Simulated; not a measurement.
Coulomb parameter of the 5f shell of the americium ion Am3+ in the model configuration [Rn] 5f5 7s1, as a second difference U = [E(n + 0.5) + E(n - 0.5) - 2 E(n)] / (0.5)^2 with all orbitals relaxed. "Bare": the charge of the atom changes with n. "Screened": the 7s shell takes up the change at fixed total charge, which measures U(5f,5f) + U(7s,7s) - 2 U(5f,7s). All-electron calculation, scalar-relativistic Kohn-Sham, PBE, spin-unpolarised, spherical densities, finite nucleus; Fermi nuclear charge, rms radius 5.9048 fm. Program: a radial shooting solver on a logarithmic mesh with Libxc functionals.

case,configuration,E - E(n) (eV)
start,[Rn] 5f5 7s1,0.000
bare +0.5,[Rn] 5f5.5 7s1,-15.950
bare -0.5,[Rn] 5f4.5 7s1,19.704
screened +0.5,[Rn] 5f5.5 7s0.5,-4.856
screened -0.5,[Rn] 5f4.5 7s1.5,5.939

U(bare) = 15.016 eV, U(screened by 7s) = 4.332 eV, against the Slater integral F0(5f,5f) = 20.724 eV with frozen orbitals.

Cost: 5 timed runs behind this took 0.17 s of wall time each, on one thread (processor not recorded).
